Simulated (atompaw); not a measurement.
# Bi: PAW (atompaw) pseudisation with PBE, scalar-relativistic reference atom.

The input file (atompaw 4.2.0.5):

```
Bi 83
GGA-PBE scalarrelativistic loggrid 2001 logderivrange -4 5 226
6 6 5 4 0 0
6 0 1
6 1 4
0 0 0
c
c
c
c
c
v
c
c
c
c
v
c
c
v
c
3
2.50 2.15 1.90 2.05
y
-0.7
n
y
0.1
n
y
-0.45
n
y
0.45
y
1.4
n
custom rrkj vanderbiltortho besselshape
4 0.5 vpsmatchnc
1.85
1.85
2.40
2.50
2.50
2.50
2.50
2.50
PWSCFOUT
UPFDX 0.0125d0 UPFXMIN -7.d0 UPFZMESH 83.d0
END
```

Command:

```bash
atompaw < Bi.input > Bi.log
```

Resulting log (summary file):

```
Completed calculations for Bi (AE)

 Exchange-correlation type: GGA, Perdew-Burke-Ernzerhof

 Radial integration grid is logarithmic
 r0 =   8.3003918E-05 h =   6.8893252E-03   n =      2001 rmax =   8.0000000E+01

 Scalar relativistic calculation

 AEatom converged in  33 iterations
   nz     =  83.00
   delta  =       5.494262762727E-15

 All Electron Orbital energies:
  n  l      occupancy      energy
  1  0      2.0000000E+00 -6.6656401E+03
  2  0      2.0000000E+00 -1.1977174E+03
  3  0      2.0000000E+00 -2.8921414E+02
  4  0      2.0000000E+00 -6.6485174E+01
  5  0      2.0000000E+00 -1.1726541E+01
  6  0      1.0000000E+00 -1.1392783E+00
  2  1      6.0000000E+00 -1.0242913E+03
  3  1      6.0000000E+00 -2.3968195E+02
  4  1      6.0000000E+00 -5.0260754E+01
  5  1      6.0000000E+00 -7.1736193E+00
  6  1      4.0000000E+00 -3.8534993E-01
  3  2      1.0000000E+01 -1.9001325E+02
  4  2      1.0000000E+01 -3.1738735E+01
  5  2      1.0000000E+01 -2.1095127E+00
  4  3      1.4000000E+01 -1.1345200E+01

 Total energy
   Total                    :   -43060.80170956785150

 ---
 Completed calculations for Bi (SC)

 Exchange-correlation type: GGA, Perdew-Burke-Ernzerhof

 Radial integration grid is logarithmic
 r0 =   8.3003918E-05 h =   6.8893252E-03   n =      2001 rmax =   8.0000000E+01

 Scalar relativistic calculation

 SCatom converged in   4 iterations
   nz     =  83.00
   delta  =       1.482121349757E-15

 Valence Electron Orbital energies:
  n  l      occupancy      energy
   6  0      1.0000000E+00 -1.1392784E+00
   6  1      4.0000000E+00 -3.8534993E-01
   5  2      1.0000000E+01 -2.1095126E+00

 Total energy
   Total                    :   -43060.80170957553491
   Valence                  :     -905.32857481244173

 PAW parameters:
       lmax =            3
         rc =    2.5009331039487299
        irc =         1498
   rc_shape =    2.1640531204785440
    rc_vloc =    1.9116562069202252
    rc_core =    2.0621636281293418
   Vloc: VPS match (norm-conservation) with l= 4;e=   5.0000E-01
   Projector type: RRKJ pseudization + Vanderbilt ortho.
   Bessel compensation charge shape zeroed at   2.1641E+00

 Number of basis functions     8
 No.   n  nodes  l      Energy         Cp coeff         Occ
  1    6    5    0   -0.1139278E+01  0.1169435E+04  0.1000000E+01
  2  999    6    0   -0.7000000E+00  0.1851282E+03  0.0000000E+00
  3    6    4    1   -0.3853499E+00  0.5492203E+04  0.4000000E+01
  4  999    5    1    0.1000000E+00  0.1196856E+04  0.0000000E+00
  5    5    2    2   -0.2109513E+01  0.3552043E+01  0.1000000E+02
  6  999    3    2   -0.4500000E+00 -0.3504845E+01  0.0000000E+00
  7  999    1    3    0.4500000E+00 -0.1090122E+03  0.0000000E+00
  8  999    2    3    0.1400000E+01 -0.2002355E+02  0.0000000E+00

 Eigenvalues of overlap operator (in the basis of projectors):
    1        2.33103445E-01
    2        3.17669127E-01
    3        6.58157476E-01
    4        2.54691411E+00
    5        6.29913999E+03
    6        1.62461232E+04
    7        3.97952996E+05
    8        9.99074655E+06

 Orbital leakage outside PAW augmentation regions
   orb  is_core?  %out_of_sphere
   1 0    T           0.00
   2 0    T           0.00
   3 0    T          -0.00
   4 0    T          -0.00
   5 0    T           0.00
   6 0    F          27.73
   2 1    T           0.00
   3 1    T           0.00
   4 1    T           0.00
   5 1    T           0.04
   6 1    F          61.74
   3 2    T          -0.00
   4 2    T           0.00
   5 2    F           1.68
   4 3    T           0.00

 Summary of PAW energies
   Total valence energy     :   -905.23086052224323
   Smooth energy            :     24.16200455709066
   One center               :   -929.39286507933389
   Smooth kinetic           :     15.25861813725767
   Vloc energy              :     -5.75998040072446
   Smooth exch-corr         :     -6.07387455440078
   One-center xc            :   -782.85876413374172
```

Note: ghost states, extra bound levels that the all-electron valence spectrum of the same l lacks: s at -296.1 eV, p at -106.3 eV. A true bound ghost makes a file unfit for plane-wave use.

The run took about 9.4 s on one core of a shared server CPU.
